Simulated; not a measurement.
Molecule: phenylboronic acid, C$_{6}$H$_{7}$BO$_{2}$, net charge 0, singlet state. 
Geometry from a B3LYP-D3(BJ)/def2-TZVP optimisation:
```xyz
16

O     -2.2059     1.5066    -0.0822
B     -1.7240     0.2285    -0.0672
O     -2.6412    -0.7919    -0.1002
C     -0.1755     0.0127    -0.0108
C      0.6806     1.1115     0.1372
C      2.0578     0.9483     0.1957
C      2.6120    -0.3238     0.1033
C      1.7834    -1.4295    -0.0479
C      0.4068    -1.2566    -0.1029
H     -3.1686     1.5356    -0.1070
H     -2.2600    -1.6728    -0.0599
H      0.2519     2.1027     0.2071
H      2.7010     1.8113     0.3123
H      3.6860    -0.4534     0.1478
H      2.2099    -2.4216    -0.1236
H     -0.2147    -2.1375    -0.2295
```

Property: atomisation energy (electronic, to ground-state atoms), in kJ/mol. Cores are frozen in the correlated levels unless marked. UHF or UKS for open shells. No spin-orbit coupling. No relativistic terms. The coupled-cluster limit lacks core correlation, which all-electron functionals hold. CBS marks a two-point X^-3 extrapolation of the correlation energy; Hartree-Fock from the larger set. The bracket is a focal-point correction in the basis named.

```tsv
level	program	atomisation energy (kJ/mol)
BLYP/def2-TZVPD	unnamed code	7637.2
B3LYP/def2-TZVPD	unnamed code	7647.7
PBE0-D3(BJ)/def2-TZVP	unnamed code + dftd3	7806.6
PBE0/def2-QZVPP	unnamed code	7783.6
HSE06-D4/def2-TZVPD	unnamed code + dftd4	7815.2
HSE06/def2-TZVPD	unnamed code	7782.2
CAM-B3LYP-D3(BJ)/def2-TZVPD	unnamed code + dftd3	7740.4
LC-wPBE/def2-TZVPD	unnamed code	7719.8
MP2/aug-cc-pVDZ	unnamed code	7448.2
RI-MP2/cc-pVTZ	unnamed code	7751.1
RI-MP2/cc-pVQZ	unnamed code	7868.3
SCS-MP2/aug-cc-pVDZ	unnamed code	7300.8
CCSD(T)/cc-pVDZ	unnamed code	7126.0
CCSD(T)/aug-cc-pVTZ	unnamed code	7535.8
RI-MP2/CBS(aug-cc-pVTZ,aug-cc-pVQZ)+[CCSD(T)-MP2]/aug-cc-pVTZ	unnamed code	7697.9
```

The Hartree-Fock reference is unstable (checked in the largest basis), which strains HF and MP2.
